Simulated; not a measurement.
Isolated molecules relaxed with PBE0-D4/def2-TZVP; ΔE leaves out vibrations. CCSD(T)/CBS is the MP2 limit (def2-TZVPP, def2-QZVPP) plus CCSD(T) − MP2 in def2-TZVPP, frozen cores. Functionals use def2-TZVPP. For Ge outer-core shells are correlated without core-valence functions, which leaves a few kJ/mol of doubt a bond. Scalar relativity is left out up to krypton. One conformer a species, not always the lowest.

Consider the ligand exchange at a Ge–C bond: `[OH][GeH2][CH2][SiH](O)Cl` + `O[SiH](O)O` → `[OH][GeH2][O][SiH](O)O` + `C[SiH](O)Cl`.

CCSD(T)/CBS gives -50.5 kJ/mol.

(1) Another level gave -53.9 kJ/mol. Which?
A. ωB97M-V/def2-TZVPP
B. PBE0/def2-TZVPP
C. B2PLYP/def2-TZVPP
D. HF/def2-TZVPP

Largest T1 diagnostic among the species: 0.012.

## Answers

(1) A. ωB97M-V -53.9, B2PLYP -58.7, PBE0 -49.3, HF/def2-TZVPP -77.3 kJ/mol.

In def2-TZVPP, CCSD(T) changes the Hartree–Fock value by +23.3 kJ/mol (the triples alone add +2.3 kJ/mol) and MP2 changes it by +25.4 kJ/mol.

CCSD(T)/CBS has its own doubt, a few kJ/mol and more with outer-core shells, so smaller differences from it don't rank the levels.

Wall-clock times of runs on species here: PBE0-D4/def2-TZVP vibrational analysis (2 runs), 90 s to 2.5 min each. They ran on 2 threads (processor not recorded). Development build of the program.
